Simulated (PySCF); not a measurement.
Computed properties of hexa-1,5-dien-3-yne (C₆H₆), SMILES C=CC#CC=C

C₆H₆, SMILES C=CC#CC=C. Geometry: PBE0-D3(BJ)/def2-SVP. The values are those of a single conformer. All values are computed for the isolated molecule unless a solvent is named; none is compared with measurement here.

**Structure.** The optimised structure has C2v symmetry. All 30 harmonic modes at PBE0-D3(BJ)/def2-SVP (PySCF) are real, so it is a minimum. With heavy atoms numbered as in [CH2:1]=[CH:2][C:3]#[C:4][CH:5]=[CH2:6], the shortest bond between them is C3–C4 at 1.220 Å and the longest C4–C5 at 1.419 Å.

**Vibrations.** The strongest infrared lines (harmonic, unscaled, degenerate partners summed) lie at 947 cm⁻¹ (84 km/mol, H 73 %, C 27 %), 1005 cm⁻¹ (25 km/mol, H 89 %, C 11 %), 1713 cm⁻¹ (20 km/mol, C 90 %, H 10 %). The softest mode is at 66 cm⁻¹ and the zero-point energy is 59.8 kcal/mol.

**Electronic structure.** ωB97X/def2-TZVP (PySCF) places the frontier levels at -8.63 and 0.47 eV, a gap of 9.10 eV, and gives a dipole moment of 0.15 D and a mean polarisability of 80.7 bohr³. PBE/def2-TZVP (PySCF) at the same geometry gives -5.61 and -2.43 eV, so its gap is 5.92 eV narrower. An orbital gap is neither the optical nor the fundamental gap.

**Excitations.** TDA-ωB97X/def2-SVPD (PySCF) has S1 at 4.92 eV (252 nm, f = 0.000, dark); the most intense of the 10 singlets computed lies at 7.87 eV (f = 0.97). T1 (TDA) is at 2.88 eV, 2.04 eV under S1. TDA-PBE/def2-SVPD (PySCF) puts S1 at 4.15 eV. No vertical singlet excitation falls in the visible range (under 3.1 eV).

**NMR.** GIAO shifts at PBE0/pcSseg-1 (PySCF) (non-relativistic, atoms alike by connectivity averaged): ¹³C from 100.8 to 139.3 ppm against TMS; ¹H from 6.2 to 6.4 ppm against TMS.

**Solvation.** SMD-B3LYP/def2-SVP (PySCF) gives 1.0 kcal/mol in water, -3.4 kcal/mol in tetrahydrofuran, -3.7 kcal/mol in toluene (1 M in both phases, gas-phase geometry); of these solvents toluene holds the molecule best.
